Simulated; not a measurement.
Consider the redistribution: `O=C1C[SiH]1O` + `C=N[SiH2]Br` → `O=C1C[SiH2]1` + `C=N[SiH](O)Br`.

Program: an electronic-structure code. Geometries: PBE0-D4/def2-TZVP. ΔE: electronic, gas phase. CCSD(T)/CBS is the MP2 limit (def2-TZVPP, def2-QZVPP) plus CCSD(T) − MP2 in def2-TZVPP, frozen cores. For Br outer-core shells are correlated without core-valence functions, which leaves a few kJ/mol of doubt a bond. Scalar relativity is left out up to krypton. Each species was taken in one conformer, which may not be the lowest.

`O=C1C[SiH]1O`:

```xyz
9

O    -0.149    2.264   -0.560
C    -0.135    1.212    0.011
C     0.953    0.335    0.552
Si   -0.656   -0.575    0.127
O    -0.921   -1.523   -1.176
H     0.935    0.290    1.648
H     1.965    0.412    0.158
H    -1.299   -1.231    1.284
H    -0.694   -1.185   -2.045
```

`C=N[SiH2]Br`:

Cartesian coordinates in Å:
```
C 0.826 1.300 -0.132
N -0.297 0.765 -0.332
Si -0.680 -0.841 0.199
Br -1.026 -2.091 -1.594
H 1.665 0.808 0.385
H 1.019 2.320 -0.482
H 0.426 -1.465 0.976
H -1.932 -0.795 0.981
```

`O=C1C[SiH2]1`:

Cartesian coordinates in Å:
```
O -0.548 -2.029 0.868
C -0.333 -0.942 0.432
C 0.801 0.042 0.428
Si -0.640 0.527 -0.705
H 1.777 -0.315 0.102
H 0.859 0.632 1.345
H -1.429 1.713 -0.301
H -0.487 0.371 -2.170
```

`C=N[SiH](O)Br`:

Cartesian coordinates in Å:
```
C 1.740 -0.305 -0.275
N 0.653 0.272 -0.536
Si -0.806 0.082 0.372
O -2.039 -0.253 -0.633
Br -1.109 2.012 1.419
H 2.617 -0.141 -0.910
H 1.891 -0.990 0.573
H -0.779 -1.000 1.379
H -2.167 0.323 -1.389
```

```json
{"species": "`O=C1C[SiH]1O`", "CCSD(T)/CBS(def2) energy (Eh)": "-517.90637"}
{"species": "`C=N[SiH2]Br`", "CCSD(T)/CBS(def2) energy (Eh)": "-2957.59030"}
{"species": "`O=C1C[SiH2]1`", "CCSD(T)/CBS(def2) energy (Eh)": "-442.67700"}
{"species": "`C=N[SiH](O)Br`", "CCSD(T)/CBS(def2) energy (Eh)": "-3032.82903"}
```

Problem. Work out ΔE.

Solution. ΔE = (-442.67700) + (-3032.82903) − (-517.90637) − (-2957.59030) = -0.00936 Eh = -24.6 kJ/mol.

Largest T1 diagnostic among the species: 0.017.

Wall-clock times of runs on species here (8 to 9 atoms): PBE0-D4/def2-TZVPP single point (4 runs), 1.9 to 3.8 s each; MP2/def2-QZVPP single point (4 runs), 11 to 28 s each; PBE0-D4/def2-TZVP relaxation (4 runs), 18 to 66 s each; CCSD(T)/def2-TZVPP single point (4 runs), 53 s to 3.3 min each; PBE0-D4/def2-TZVP vibrational analysis (3 runs), 72 s to 2.9 min each. They ran on 2 to 4 threads of Arm Neoverse V1 or Arm Neoverse V2. The hosts were shared, so the times are rough. The program was a development build.
